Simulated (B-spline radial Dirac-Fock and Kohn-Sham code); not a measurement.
## Np⁶⁸⁺: scattering cross sections and density moments

System: Np⁶⁸⁺ in the configuration 1s2 2s2 2p6 3s2 3p6 3d7.

Calculated with a radial finite-basis atomic code, using configuration-average Dirac-Fock orbitals.

```
Sum of ⟨r⟩                          : 2.487 bohr
Sum of ⟨r²⟩                         : 0.3505 bohr²
Sum of ⟨1/r⟩                        : 619.59 per bohr
Langevin diamagnetic susceptibility : -0.278 × 10⁻⁶ cm³/mol
Lamb shielding (α²/3)Σ⟨1/r⟩         : 11000 ppm
```

Coherent scattering is the Thomson cross section weighted by f₀², without anomalous dispersion; incoherent scattering is Klein-Nishina weighted by S. The Lamb formula is the non-relativistic shielding expression. Electron correlation is left out. A dash stands where the photon energy is too low for the approximation behind that column; near and below the binding energies the other columns are rough too.

```
hν (keV)  coherent (b)  incoherent (b)  incoherent per electron (b)
       5         408.9               –                            –
  8.0478         398.3               –                            –
 17.4793         343.2               –                            –
      20         325.1               –                            –
      30         252.8               –                            –
     100         58.35           7.175                        0.287
     500         3.864           6.612                        0.264
    1000         1.048           5.085                        0.203
```

Incoherent scattering overtakes coherent scattering between 100 and 500 keV.
